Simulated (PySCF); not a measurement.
Isomers of C5H8F2Si2.

All values: PBE0/pcSseg-1 (PySCF) at GFN2-xTB geometries, gas phase, one conformer each.

Problem. Rank by HOMO energy, lowest first.
A. `[CH:1]#[C:2][C@@H:3]1[CH2:4][SiH2:5][C@H:6]([F:7])[Si@@H:8]1[F:9]` with C2–C3–C4–Si5 -167°, C3–C4–Si5–C6 24°, C4–Si5–C6–F7 127°, Si5–C6–Si8–F9 88°
B. `[CH:1]#[C:2][Si@@H:3]1[CH2:4][SiH2:5][C@@H:6]([F:7])[C@H:8]1[F:9]` with C2–Si3–C4–Si5 -99°, Si3–C4–Si5–C6 11°, C4–Si5–C6–F7 -163°, Si5–C6–C8–F9 -63°
C. `[CH:1]#[C:2][C@@H:3]1[SiH2:4][SiH2:5][C@@H:6]([F:7])[C@H:8]1[F:9]` with C2–C3–Si4–Si5 -97°, C3–Si4–Si5–C6 5°, Si4–Si5–C6–F7 -156°, Si5–C6–C8–F9 -56°

Solution. B (-8.12 eV), C (-7.72 eV), A (-7.49 eV).

Problem. Rank by the highest Hirshfeld charge on any atom, highest value first.
A. `[CH:1]#[C:2][C@@H:3]1[CH2:4][SiH2:5][C@H:6]([F:7])[Si@@H:8]1[F:9]` with C2–C3–C4–Si5 -167°, C3–C4–Si5–C6 24°, C4–Si5–C6–F7 127°, Si5–C6–Si8–F9 88°
B. `[CH:1]#[C:2][C@@H:3]1[CH2:4][SiH2:5][Si@@H:6]([F:7])[C@H:8]1[F:9]` with C2–C3–C4–Si5 -70°, C3–C4–Si5–Si6 -24°, C4–Si5–Si6–F7 -114°, Si5–Si6–C8–F9 -89°
C. `[CH:1]#[C:2][Si@@H:3]1[CH2:4][SiH2:5][C@@H:6]([F:7])[C@H:8]1[F:9]` with C2–Si3–C4–Si5 -99°, Si3–C4–Si5–C6 11°, C4–Si5–C6–F7 -163°, Si5–C6–C8–F9 -63°
D. `[CH:1]#[C:2][C@@H:3]1[SiH2:4][SiH2:5][C@@H:6]([F:7])[C@H:8]1[F:9]` with C2–C3–Si4–Si5 -97°, C3–Si4–Si5–C6 5°, Si4–Si5–C6–F7 -156°, Si5–C6–C8–F9 -56°

Solution. A (+0.446 e), C (+0.384 e), B (+0.341 e), D (+0.252 e).

Problem. Rank by the lowest Hirshfeld charge on any atom, highest value first.
A. `[CH:1]#[C:2][Si@@H:3]1[CH2:4][SiH2:5][C@@H:6]([F:7])[C@H:8]1[F:9]` with C2–Si3–C4–Si5 -99°, Si3–C4–Si5–C6 11°, C4–Si5–C6–F7 -163°, Si5–C6–C8–F9 -63°
B. `[CH:1]#[C:2][C@@H:3]1[SiH2:4][SiH2:5][C@@H:6]([F:7])[C@H:8]1[F:9]` with C2–C3–Si4–Si5 -97°, C3–Si4–Si5–C6 5°, Si4–Si5–C6–F7 -156°, Si5–C6–C8–F9 -56°
C. `[CH:1]#[C:2][C@@H:3]1[CH2:4][SiH2:5][C@H:6]([F:7])[Si@@H:8]1[F:9]` with C2–C3–C4–Si5 -167°, C3–C4–Si5–C6 24°, C4–Si5–C6–F7 127°, Si5–C6–Si8–F9 88°
D. `[CH:1]#[C:2][C@@H:3]1[CH2:4][SiH2:5][Si@@H:6]([F:7])[C@H:8]1[F:9]` with C2–C3–C4–Si5 -70°, C3–C4–Si5–Si6 -24°, C4–Si5–Si6–F7 -114°, Si5–Si6–C8–F9 -89°

Solution. B (-0.121 e), C (-0.193 e), D (-0.207 e), A (-0.246 e).

All values together:

| SMILES | μ (D) | HOMO (eV) | LUMO (eV) | lowest IAO charge (e) | highest IAO charge (e) | lowest Hirshfeld charge (e) | highest Hirshfeld charge (e) |
| --- | --- | --- | --- | --- | --- | --- | --- |
| C#C[Si@@H]1C[SiH2][C@@H](F)[C@H]1F | 3.35 | -8.12 | -0.53 | -0.833 (C) | +0.913 (Si) | -0.246 (C) | +0.384 (Si) |
| C#C[C@@H]1[SiH2][SiH2][C@@H](F)[C@H]1F | 2.31 | -7.72 | -0.44 | -0.392 (C) | +0.454 (Si) | -0.121 (F) | +0.252 (Si) |
| C#C[C@@H]1C[SiH2][Si@@H](F)[C@H]1F | 2.87 | -7.81 | -0.93 | -0.529 (F) | +0.920 (Si) | -0.207 (F) | +0.341 (Si) |
| C#C[C@@H]1C[SiH2][C@H](F)[Si@@H]1F | 2.86 | -7.49 | -0.31 | -0.532 (C) | +1.223 (Si) | -0.193 (F) | +0.446 (Si) |

Conformers: `[CH:1]#[C:2][Si@@H:3]1[CH2:4][SiH2:5][C@@H:6]([F:7])[C@H:8]1[F:9]` with C2–Si3–C4–Si5 -99°, Si3–C4–Si5–C6 11°, C4–Si5–C6–F7 -163°, Si5–C6–C8–F9 -63°; `[CH:1]#[C:2][C@@H:3]1[SiH2:4][SiH2:5][C@@H:6]([F:7])[C@H:8]1[F:9]` with C2–C3–Si4–Si5 -97°, C3–Si4–Si5–C6 5°, Si4–Si5–C6–F7 -156°, Si5–C6–C8–F9 -56°; `[CH:1]#[C:2][C@@H:3]1[CH2:4][SiH2:5][Si@@H:6]([F:7])[C@H:8]1[F:9]` with C2–C3–C4–Si5 -70°, C3–C4–Si5–Si6 -24°, C4–Si5–Si6–F7 -114°, Si5–Si6–C8–F9 -89°; `[CH:1]#[C:2][C@@H:3]1[CH2:4][SiH2:5][C@H:6]([F:7])[Si@@H:8]1[F:9]` with C2–C3–C4–Si5 -167°, C3–C4–Si5–C6 24°, C4–Si5–C6–F7 127°, Si5–C6–Si8–F9 88°.

Timing: 4 timed runs behind this (PBE0/pcSseg-1 NMR shielding; inputs of 17 atoms) took 42 to 90 s of wall time each, on one thread of Arm Neoverse N1 or Arm Neoverse V1. The hosts were shared with other jobs, which can slow a run.
